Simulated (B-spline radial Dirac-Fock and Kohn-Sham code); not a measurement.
Internal conversion coefficients of Rn at 2000 keV

Z = 86 (radon), transition energy 2000 keV. These are calculated numbers from a B-spline atomic structure program; the model is a Dirac-Hartree-Slater potential of the neutral atom with a Latter tail (no hole, which puts coefficients of high multipoles low close above an edge), finite nucleus with surface currents. Subshells that would emit electrons below 1 keV are left out, and so is internal pair formation.

Input of the calculation (task.json; shells as n, l, electrons):

```json
{"items": [{
  "Z": 86,
  "q": 0,
  "cfg": [[1, 0, 2], [2, 0, 2], [2, 1, 6], [3, 0, 2], [3, 1, 6], [3, 2, 10], [4, 0, 2], [4, 1, 6], [4, 2, 10], [4, 3, 14], [5, 0, 2], [5, 1, 6], [5, 2, 10], [6, 0, 2], [6, 1, 6]],
  "A": 222,
  "rrms": 5.6915,
  "do": "conversion",
  "gamma": [2000],
  "edges": {"K": 98404.0, "L1": 18049.0, "L2": 17337.0, "L3": 14619.0, "M1": 4482.0, "M2": 4159.0, "M3": 3538.0, "M4": 3022.0, "M5": 2892.0, "N1": 1097.0, "N2": 929.0, "N3": 768.0, "N4": 567.0, "N5": 541.0, "N6": 238.0, "N7": 238.0, "O1": 214.0, "O2": 164.0, "O3": 127.0}
}]}
```

Run with: `python xray2_run.py task.json out`

```
subshell  electron energy (keV)        E2        E3        E5        M1        M5
       K                1901.60   0.00184   0.00355   0.00938   0.00329    0.0276
      L1                1981.95  0.000273  0.000562   0.00170  0.000514   0.00526
      L2                1982.66  3.61e-05  0.000130  0.000738  4.52e-05   0.00107
      L3                1985.38  7.43e-06  1.45e-05  6.37e-05  3.74e-06  0.000265
      M1                1995.52  6.33e-05  0.000132  0.000409  0.000120   0.00127
      M2                1995.84  9.53e-06  3.45e-05  0.000199  1.19e-05  0.000287
      M3                1996.46  2.04e-06  4.00e-06  1.80e-05  1.02e-06  7.67e-05
      M4                1996.98  1.09e-08  2.85e-08  4.38e-07  3.59e-09  1.29e-06
      M5                1997.11  1.44e-08  2.24e-08  7.88e-08  9.92e-09  1.76e-07
   total                          0.00225   0.00448    0.0127   0.00403    0.0364
```

Question: For a pure E3 transition, what fraction of decays emits a photon?

Answer: 1/(1 + α) = 0.996 with the total α = 0.00448; the total includes the outer subshells that are not listed, and pair formation is not counted.
